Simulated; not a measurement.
Polarisability of neutral seaborgium, [Rn] 5f14 6d4 7s2, at imaginary frequency. Method: scalar-relativistic Kohn-Sham, exchange-only LDA, spin-polarised, spherical densities, finite nucleus; open shells are filled with parallel spins first (spin-orbit coupling, left out, can overturn this in heavy ions); Fermi nuclear charge, rms radius 5.97 fm (estimated from 0.836 A^(1/3) + 0.57 fm); computed with a radial shooting solver on a logarithmic mesh with Libxc functionals. Response by self-consistent Sternheimer equations with the Hartree and adiabatic exchange-only LDA kernel, the relativistic mass of each level held fixed and spin-orbit coupling left out.

w (hartree)  alpha1(iw) (bohr^3)
0.00266                    67.44
0.0143                     67.07
0.0360                     65.14
0.0697                     60.06
0.118                      51.46
0.186                      40.78
0.280                      30.09
0.413                      20.90
0.605                      13.82
0.892                      8.752
1.35                       5.287
2.12                       2.979
3.59                       1.487
6.94                      0.5803
17.5                      0.1309

Static values: alpha1 = 67.46 bohr^3 (9.996 angstrom^3; uncoupled 143.6). C6 = 882.1, triple-dipole C9 = 40120 atomic units. One-pole (London) frequency 4 C6 / (3 alpha1^2) = 0.258 hartree, against 0.136 for minus the highest occupied eigenvalue. Recommended static value: 40 bohr^3 (Schwerdtfeger and Nagle, 2023 table).

Time and hardware: the run behind this took 4.2 s of wall time on one thread (processor not recorded).
